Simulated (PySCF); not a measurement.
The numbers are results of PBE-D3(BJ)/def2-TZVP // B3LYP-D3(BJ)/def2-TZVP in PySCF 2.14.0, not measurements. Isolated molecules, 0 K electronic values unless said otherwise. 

Reference species (SMILES): `O(C)C#C` (neutral, multiplicity 1).

The HOMO–LUMO gap is 5.91 eV.

Changed species: `C=C1CO1`.

### Question
What does the change do to the HOMO–LUMO gap?

### Answer
the HOMO–LUMO gap decreases by 0.44 eV, to 5.47 eV.
